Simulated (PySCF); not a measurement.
Compound: C4H5OP2 (charge -1).
SMILES with atom numbers: `[CH3:1][O:2][c:3]1[cH:4][p-:5][cH:6][p:7]1`

NICS is the negative of the GIAO shielding at a point without a nucleus: at the ring centre (0) and 1 Å above and below it (1); zz is the component along the ring normal. Level: GIAO PBE0/pcSseg-1 (PySCF, non-relativistic, gas phase) on the GFN2-xTB geometry, one conformer.

Ring bond lengths (Å), with Mayer bond orders in brackets: C3–C4 1.373 (1.52), C4–P5 1.743 (1.23), P5–C6 1.723 (1.35), C6–P7 1.728 (1.28), P7–C3 1.760 (1.19).

Task: Give the NICS values of each ring in ppm.

Result: 
```tsv
ring	type	NICS(0)	NICS(1), two faces	NICS(1)zz, two faces	rms pucker (Å)	centre to ring atoms, mean (Å)
C3–C4–P5–C6–P7	5-membered ring with 2 P; formal bonds all aromatic	-12.2	-11.2 / -11.1	-28.5 / -28.4	0.00	1.41
```

Task: What can be read from them?

Result: 
- C3–C4–P5–C6–P7: mean NICS(1)zz -28.4 ppm, shielded.

Task: What does the geometric index give? HOMA takes Krygowski's 1993 parameters.

Result: 
- C3–C4–P5–C6–P7: HOMA 0.81; the largest term is that of P7–C3, α(R − Ropt)² = 0.45.

Task: What is the mean of the two in-plane components of NICS at the first NICS(1) probe listed for ring C3–C4–P5–C6–P7, 1 Å off the ring?

Result: The isotropic value is a third of the trace: (3 × -11.2 − (-28.5))/2 = -2.5 ppm.

Task: List the ring angles and the Hirshfeld charges of the ring atoms.

Result: 
- C3–C4–P5–C6–P7: C3 117.3° (-0.045 e), C4 117.1° (-0.211 e), P5 93.7° (-0.165 e), C6 119.0° (-0.253 e), P7 92.9° (-0.171 e); sum 540.0° against 540° for a flat convex ring.

The run took 15 s wall on an Arm Neoverse V2 with one thread, no GPU, on a shared host, and the process peaked at 0.80 GiB of memory. This is the whole shielding run at PBE0/pcSseg-1, SCF included.

Shape of the structure used: `[CH3:1][O:2][c:3]1[cH:4][p-:5][cH:6][p:7]1`: C1–O2–C3–C4 179°.
